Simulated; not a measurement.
The numbers below are computed, except where a source is named.
Species: Sg15+. Configuration: [Rn] 5f5 (the NIST ground configuration).

Level of theory: scalar-relativistic Kohn-Sham, SCAN, spin-polarised, spherical densities, finite nucleus; open shells are filled with parallel spins first (spin-orbit coupling, left out, can overturn this in heavy ions); meta-GGA in the generalised Kohn-Sham scheme; Fermi nuclear charge, rms radius 5.97 fm (estimated from 0.836 A^(1/3) + 0.57 fm) (a radial shooting solver on a logarithmic mesh with Libxc functionals).

Energy parts (eV):
| part | energy |
|---|---|
| total | -1098934.73 |
| kinetic | 1393056.24 |
| electron-nucleus | -2844003.80 |
| Hartree | 368374.00 |
| exchange-correlation | -16361.17 |

Orbitals (lengths in bohr, moments of r in powers of bohr; r(max) is where P^2 peaks; r(90%) holds 90 % of the orbital's charge):
orbital  occ.  eigenvalue (eV)    r(max)      <r^2>       <r^4>  r(90%)
1s up       1        -166190.6  0.006074  0.0001702   8.802e-08  0.0205
1s down     1        -166190.6  0.006074  0.0001702   8.802e-08  0.0205
2s up       1        -33252.06   0.03811   0.002491  0.00001112  0.0718
2s down     1        -33251.94   0.03811   0.002491  0.00001111  0.0718
2p up       3        -25985.46   0.03432   0.002455  0.00001217  0.0734
2p down     3        -25985.34   0.03432   0.002455  0.00001217  0.0734
3s up       1        -9033.466    0.1093    0.01607   0.0003918   0.174
3s down     1        -9032.324    0.1093    0.01607   0.0003918   0.174
3p up       3        -7071.802    0.1160    0.01852   0.0005377   0.189
3p down     3        -7070.417    0.1160    0.01852   0.0005376   0.189
3d up       5        -5733.076   0.09584    0.01570   0.0004279   0.179
3d down     5        -5731.771   0.09583    0.01570   0.0004278   0.179
4s up       1        -2740.334    0.2422    0.07206    0.007392   0.361
4s down     1        -2739.399    0.2423    0.07207    0.007391   0.361
4p up       3        -2101.461    0.2661    0.08831     0.01128   0.402
4p down     3        -2100.607    0.2662    0.08827     0.01126   0.402
4d up       5        -1588.719    0.2686    0.09526     0.01375   0.424
4d down     5        -1587.629    0.2687    0.09517     0.01371   0.424
4f up       7        -1093.838    0.2279    0.08754     0.01299   0.420
4f down     7        -1092.135    0.2280    0.08743     0.01294   0.419
5s up       1        -906.9078    0.4860     0.2810      0.1087   0.704
5s down     1        -901.7556    0.4854     0.2804      0.1085   0.703
5p up       3        -694.5775    0.5475     0.3606      0.1808   0.800
5p down     3        -688.7204    0.5461     0.3612      0.1821   0.802
5d up       5        -506.8219    0.5988     0.4516      0.2922   0.905
5d down     5        -500.9841    0.5977     0.4545      0.2974   0.909
5f up       5        -328.1797    0.6588     0.6067      0.5617    1.07
6s up       1        -363.7017    0.9371      1.026       1.418    1.33
6s down     1        -362.4370    0.9382      1.034       1.442    1.34
6p up       3        -294.2467     1.077      1.351       2.450    1.53
6p down     3        -292.5743     1.077      1.357       2.478    1.53

The highest occupied level is 6p down at -292.57 eV. The electron density at the nucleus is 2.341e+07 e/bohr^3 (large components only). For comparison, the ionisation energy in NIST's Atomic Spectra Database is 339 eV (theoretical). In exact Kohn-Sham theory the highest level is minus the ionisation energy, but local and semilocal functionals leave it too shallow, through self-interaction and a potential that decays too fast; potentials with the right tail come closer. The density falls to 0.001 e/bohr^3 at r = 2.27 bohr. Spin moment in Bohr magnetons: 5. Summed over all electrons, <r^2> = 23.64 bohr^2, which gives a Langevin (diamagnetic) susceptibility term of -18.7 x 10^-6 cm^3/mol.

Empty levels of this run are not shown, since the potential may be unsettled where no density lies.

The run behind this needed 0.32 s on one thread (processor not recorded).
